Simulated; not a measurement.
`CC(C)[NH][InH][Cl]` + `[NH2][Ge]([Cl])([Cl])[Cl]` → `CC(C)[NH][Ge]([Cl])([Cl])[Cl]` + `[NH2][InH][Cl]`  (substitution at a C–N bond)

Calculated with an electronic-structure code (gas phase, PBE0-D4/def2-TZVP geometries, no zero-point term in ΔE). CCSD(T)/CBS adds triple-zeta CCSD(T) − MP2 to the extrapolated MP2 energy (def2 sets, frozen cores). DFT in def2-TZVPP. B3LYP here is the variant with VWN-RPA as its local correlation; programs differ in this. Elements past krypton have def2 core potentials. For Ge, In outer-core shells are correlated without core-valence functions, which leaves a few kJ/mol of doubt a bond. Scalar relativity is left out up to krypton. Each species was taken in one conformer, which may not be the lowest.

`CC(C)[NH][InH][Cl]`:

```xyz
15

C    -1.079    0.980    0.288
C     0.033    0.081    0.787
C    -0.514   -1.273    1.221
N     1.062   -0.062   -0.221
In    1.096    0.512   -2.127
Cl    3.071   -0.365   -3.038
H    -0.697    1.965    0.005
H    -1.839    1.126    1.058
H    -1.574    0.536   -0.583
H     0.472    0.564    1.675
H     0.290   -1.923    1.574
H    -1.005   -1.770    0.380
H    -1.239   -1.164    2.033
H     1.817   -0.670    0.062
H     0.106    1.463   -3.113
```

`[NH2][Ge]([Cl])([Cl])[Cl]`:

Z-matrix (Å, degrees):
```
Ge
Cl 1 2.123
Cl 1 2.123 2 110.8
N 1 1.803 2 108.1 3 118.3
Cl 1 2.140 2 107.2 3 -116.6
H 4 1.011 1 114.1 2 55.8
H 4 1.011 1 114.1 2 -176.5
```

`CC(C)[NH][Ge]([Cl])([Cl])[Cl]`:

```xyz
16

C    -0.423    0.728    1.784
C    -0.151   -0.140    0.567
C    -1.388   -0.919    0.144
N     0.383    0.695   -0.507
Ge    1.567    0.087   -1.706
Cl    3.306   -0.578   -0.677
Cl    0.937   -1.573   -2.911
Cl    2.033    1.689   -3.023
H    -0.783    0.124    2.620
H     0.482    1.254    2.093
H    -1.191    1.475    1.557
H     0.639   -0.853    0.830
H    -1.179   -1.555   -0.718
H    -2.196   -0.232   -0.127
H    -1.748   -1.551    0.959
H    -0.288    1.351   -0.886
```

`[NH2][InH][Cl]`:

Cartesian coordinates in Å:
```
N -0.680 0.887 0.304
In 0.724 -0.462 -0.130
Cl -0.232 -2.597 -0.121
H -0.558 1.864 0.088
H -1.648 0.618 0.223
H 2.394 -0.310 -0.363
```

```
          level  ΔE (kJ/mol)  difference from CCSD(T)/CBS
         PBE-D4         -3.2                         -0.7
      r2SCAN-D4         -2.4                          0.1
       B3LYP-D4         -5.6                         -3.1
        ωB97X-V         -5.9                         -3.4
  HF/def2-TZVPP         -6.1                         -3.6
 MP2/def2-TZVPP         -3.4                         -0.9
CCSD/def2-TZVPP         -3.7                         -1.2
 MP2/def2-QZVPP         -2.9                         -0.4
   HF/CBS(def2)         -5.9                         -3.4
  MP2/CBS(def2)         -2.7                         -0.2
    CCSD(T)/CBS         -2.5                            0
```

Largest T1 diagnostic among the species: 0.014.

CCSD(T)/CBS has its own doubt, a few kJ/mol and more with outer-core shells, so smaller differences from it don't rank the levels.

Wall-clock times of runs on species here (6 to 16 atoms): PBE-D4/def2-TZVPP single point (4 runs), 2.1 to 9 s each on 2 to 5 threads, plus one NVIDIA H100 GPU for 2 of the runs; r2SCAN-D4/def2-TZVPP single point (4 runs), 4.4 to 12 s each on 2 to 5 threads, plus one NVIDIA H100 GPU for 2 of the runs; B3LYP-D4/def2-TZVPP single point (4 runs), 4.7 to 13 s each on 2 to 5 threads, plus one NVIDIA H100 GPU for 2 of the runs; MP2/def2-QZVPP single point (4 runs), 12 to 19 s each on 2 to 5 threads, plus one NVIDIA H100 GPU for 2 of the runs; PBE0-D4/def2-TZVP relaxation (4 runs), 24 to 61 s each on 2 to 5 threads, plus one NVIDIA H100 GPU for 2 of the runs; PBE0-D4/def2-TZVP vibrational analysis (3 runs), 2.1 to 6.7 min each on 2 to 5 threads, plus one NVIDIA H100 GPU for one of the runs. They ran on AMD EPYC 7R13 or Arm Neoverse V2 (where recorded). Some hosts and some GPUs were shared with other jobs. The program was a development build.
